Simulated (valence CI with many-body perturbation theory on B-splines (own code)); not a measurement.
**Sg67+: calculated level list**

Method: valence CI with perturbative core correlation (CI+MBPT): three valence electrons over a frozen Dirac-Fock core [Kr], radial functions for each j: 9 s, 9 p, 10 d, 8 f, 5 g, 3 h, 1 i, with the one-electron correlation potential Σ1, the two-electron term Σ2, the three-electron term Σ3, Breit, model QED; selected CI, second order for the rest (own B-spline code, finite nucleus).

No measured spectrum was set against this ion. As an estimate, large intervals hold to a few tenths of a per cent, small ones and those within an open d or f shell to about a per cent. The list stops below the first excitations out of the core. Only levels of the ground parity were solved; by the run's estimate the other parity begins above the list, which can be wrong where configurations are misplaced.

Levels 1 to 7 of 7, with energies above the lowest level, (4d3/2^3) J=3/2. "Leading %" is the weight of the configuration and term that name the level; weights of strongly mixed levels are sums over their largest components and can fall short. In the jj column 3d3/2^4 stands for four electrons in 3d with j = 3/2. Lifetimes count E1, E2, E3, M1 and M2 decay at the calculated energies, and are blank where another channel may lead or the interval is too uncertain; long ones can be off by a factor of two.

```csv
No.,Configuration,Term,J,E (cm⁻¹),Leading %,Second component,g,Lifetime,Leading jj
1,4d3,2D,3/2,0,43,38 % 4d3 4F,0.762,,4d3/2^3 (100 %)
2,4d3,4F,5/2,933970,77,20 % 4d3 2D,1.060,58.7 ns,4d3/2^2 4d5/2 (100 %)
3,4d3,4P,3/2,961600,38,35 % 4d3 4F,1.146,75.9 ns,4d3/2^2 4d5/2 (100 %)
4,4d3,2H,9/2,987340,51,40 % 4d3 2G,1.018,,4d3/2^2 4d5/2 (100 %)
5,4d3,2G,7/2,991260,51,25 % 4d3 2F,1.026,34.7 μs,4d3/2^2 4d5/2 (100 %)
6,4d3,4P,1/2,991510,55,45 % 4d3 2P,1.759,205 ns,4d3/2^2 4d5/2 (100 %)
7,4d3,2D,5/2,1119800,54,25 % 4d3 2F,1.191,991 ns,4d3/2^2 4d5/2 (99 %)
```

The ionisation energy to 4d2 3F_2 of the next ion comes out as 4844.7 eV (NIST: 4840 ± 40 eV (theoretical)). All 7 levels together are meant to be complete up to 1853600 cm⁻¹.

The calculation behind this needed 52 s of wall time on one thread of Arm Neoverse V1. The host was shared with other jobs.
